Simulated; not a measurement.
# Molecular dynamics of ClH₆N₃Si

Input:

```yaml
crystal:
  periodic: [false, false, false]
  atoms:
    - { symbol: Si, position_ang: [0.116644, 0.211261, 0.092737] }
    - { symbol: "N", position_ang: [0.093265, 0.361669, 1.85128] }
    - { symbol: H, position_ang: [-0.765332, -0.097828, 2.265524] }
    - { symbol: H, position_ang: [0.904108, -0.175644, 2.267662] }
    - { symbol: "N", position_ang: [1.796193, 0.101297, -0.439278] }
    - { symbol: H, position_ang: [2.101585, -0.906726, -0.542471] }
    - { symbol: H, position_ang: [1.89059, 0.503902, -1.413248] }
    - { symbol: "N", position_ang: [-0.600899, 1.665168, -0.605797] }
    - { symbol: H, position_ang: [-1.107322, 1.447433, -1.50926] }
    - { symbol: H, position_ang: [-1.357699, 2.033889, 0.035302] }
    - { symbol: Cl, position_ang: [-0.997232, -1.561621, -0.53445] }
basis:
  gaussian: { orbitals: STO-3G }
hamiltonian:
  xc: pbe
md:
  timestep: 1.0
  n_steps: 500
  ensemble: nvt_langevin
  temperature: 200.0
  initial_velocities: maxwell_boltzmann
  seed: 68784
  friction: 0.02
```

Launched with:

```bash
$ dft run input.yaml --threads 1 --pin off --max-ram 2048MiB --backend cpu --events-out ev --progress --plain --runs-dir out
```

It starts from a relaxed structure.

Output, in part (step lines, the closing report, with atoms numbered from 0):

```
md step     0: t =     0.00 fs  T =   181.8 K  F+E_penalty+E_count = -24667.92030600 eV  E_kin = 0.258520 eV  (22 SCF iters)
md step     1: t =     1.00 fs  T =   147.9 K  F+E_penalty+E_count = -24667.90065224 eV  E_kin = 0.210247 eV  (25 SCF iters)
md step     2: t =     2.00 fs  T =   118.2 K  F+E_penalty+E_count = -24667.86676661 eV  E_kin = 0.168105 eV  (25 SCF iters)
md step     3: t =     3.00 fs  T =   108.1 K  F+E_penalty+E_count = -24667.85661443 eV  E_kin = 0.153685 eV  (25 SCF iters)
md step     4: t =     4.00 fs  T =   123.1 K  F+E_penalty+E_count = -24667.85703095 eV  E_kin = 0.175060 eV  (26 SCF iters)
md step     5: t =     5.00 fs  T =   115.2 K  F+E_penalty+E_count = -24667.83855316 eV  E_kin = 0.163867 eV  (26 SCF iters)
md step     6: t =     6.00 fs  T =    93.4 K  F+E_penalty+E_count = -24667.80695113 eV  E_kin = 0.132848 eV  (26 SCF iters)
md step     7: t =     7.00 fs  T =    85.2 K  F+E_penalty+E_count = -24667.78673285 eV  E_kin = 0.121116 eV  (26 SCF iters)
[... lines left out ...]
md step   497: t =   497.00 fs  T =   185.6 K  F+E_penalty+E_count = -24667.70874574 eV  E_kin = 0.263867 eV  (26 SCF iters)
md step   498: t =   498.00 fs  T =   194.6 K  F+E_penalty+E_count = -24667.70573340 eV  E_kin = 0.276761 eV  (26 SCF iters)
md step   499: t =   499.00 fs  T =   175.9 K  F+E_penalty+E_count = -24667.69147984 eV  E_kin = 0.250055 eV  (26 SCF iters)
md step   500: t =   500.00 fs  T =   173.9 K  F+E_penalty+E_count = -24667.66773547 eV  E_kin = 0.247237 eV  (23 SCF iters)
Total energy: -24667.66776318 eV, -906.5200699510 hartree
Atom 0 at    -0.095789     0.210495     0.267778 Å, force     0.255101     1.842125    -1.168864 eV/Å
Atom 1 at    -0.436078     0.179046     1.925470 Å, force    -1.257658    -0.504427    -0.449874 eV/Å
Atom 2 at    -1.384558    -0.137263     2.246198 Å, force     0.796981     0.210155     0.321062 eV/Å
Atom 3 at     0.244041     0.447170     2.641010 Å, force     0.211481     0.074635     0.604923 eV/Å
Atom 4 at     1.608402     0.499358     0.000916 Å, force     0.128903    -0.175789     0.164898 eV/Å
Atom 5 at     2.155422    -0.407180     0.005656 Å, force     0.196925     0.569857    -0.373576 eV/Å
Atom 6 at     1.874065     1.110502    -0.835537 Å, force    -0.280133    -0.858740     0.579778 eV/Å
Atom 7 at    -0.880104     1.647922    -0.557921 Å, force     0.940712    -0.869022     0.545412 eV/Å
Atom 8 at    -0.864669     1.463530    -1.606188 Å, force    -0.231951    -0.054078    -0.027797 eV/Å
Atom 9 at    -1.903584     1.625008    -0.311531 Å, force    -0.578485     0.026931    -0.101693 eV/Å
Atom 10 at    -0.734384    -1.660155    -0.582642 Å, force    -0.181875    -0.261647    -0.094270 eV/Å
Dipole moment:     0.027631     0.231923     0.122749 e Å
```

The steps, from the saved trajectory:

```json
{"time (fs)": "0", "T (K)": "182", "potential energy less start (eV)": "0.000"}
{"time (fs)": "16", "T (K)": "155", "potential energy less start (eV)": "0.117"}
{"time (fs)": "32", "T (K)": "132", "potential energy less start (eV)": "0.188"}
{"time (fs)": "48", "T (K)": "195", "potential energy less start (eV)": "0.199"}
{"time (fs)": "64", "T (K)": "136", "potential energy less start (eV)": "0.162"}
{"time (fs)": "80", "T (K)": "167", "potential energy less start (eV)": "0.127"}
{"time (fs)": "96", "T (K)": "194", "potential energy less start (eV)": "0.192"}
{"time (fs)": "112", "T (K)": "166", "potential energy less start (eV)": "0.181"}
{"time (fs)": "128", "T (K)": "168", "potential energy less start (eV)": "0.223"}
{"time (fs)": "144", "T (K)": "160", "potential energy less start (eV)": "0.209"}
{"time (fs)": "160", "T (K)": "168", "potential energy less start (eV)": "0.131"}
{"time (fs)": "176", "T (K)": "122", "potential energy less start (eV)": "0.219"}
{"time (fs)": "192", "T (K)": "143", "potential energy less start (eV)": "0.190"}
{"time (fs)": "208", "T (K)": "134", "potential energy less start (eV)": "0.144"}
{"time (fs)": "224", "T (K)": "105", "potential energy less start (eV)": "0.204"}
{"time (fs)": "240", "T (K)": "164", "potential energy less start (eV)": "0.157"}
{"time (fs)": "256", "T (K)": "87", "potential energy less start (eV)": "0.185"}
{"time (fs)": "272", "T (K)": "158", "potential energy less start (eV)": "0.172"}
{"time (fs)": "288", "T (K)": "201", "potential energy less start (eV)": "0.126"}
{"time (fs)": "304", "T (K)": "132", "potential energy less start (eV)": "0.261"}
{"time (fs)": "320", "T (K)": "191", "potential energy less start (eV)": "0.118"}
{"time (fs)": "336", "T (K)": "190", "potential energy less start (eV)": "0.158"}
{"time (fs)": "352", "T (K)": "194", "potential energy less start (eV)": "0.195"}
{"time (fs)": "368", "T (K)": "239", "potential energy less start (eV)": "0.237"}
{"time (fs)": "384", "T (K)": "237", "potential energy less start (eV)": "0.185"}
{"time (fs)": "400", "T (K)": "160", "potential energy less start (eV)": "0.195"}
{"time (fs)": "416", "T (K)": "150", "potential energy less start (eV)": "0.216"}
{"time (fs)": "432", "T (K)": "149", "potential energy less start (eV)": "0.231"}
{"time (fs)": "448", "T (K)": "185", "potential energy less start (eV)": "0.226"}
{"time (fs)": "464", "T (K)": "221", "potential energy less start (eV)": "0.224"}
{"time (fs)": "480", "T (K)": "199", "potential energy less start (eV)": "0.237"}
{"time (fs)": "496", "T (K)": "185", "potential energy less start (eV)": "0.203"}
```

The run went to its last step. The mean temperature of the second half is 12 % below the set value. A run of 0.5 ps of so small a system gives no equilibrium averages. Limits of this set-up: minimal basis.

The same pairs are bonded in the first frame and the last. Pairs count as bonded within 1.25 times the sum of covalent radii (0.12 Å more for H–H).

Last frame:

```xyz
11
Properties=species:S:1:pos:R:3
Si -0.096 0.210 0.268
N -0.436 0.179 1.925
H -1.385 -0.137 2.246
H 0.244 0.447 2.641
N 1.608 0.499 0.001
H 2.155 -0.407 0.006
H 1.874 1.111 -0.836
N -0.880 1.648 -0.558
H -0.865 1.464 -1.606
H -1.904 1.625 -0.311
Cl -0.734 -1.660 -0.583
```

The run took 19 min on 1 thread of Arm Neoverse V1, on a shared host, peak memory 0.094 GiB.
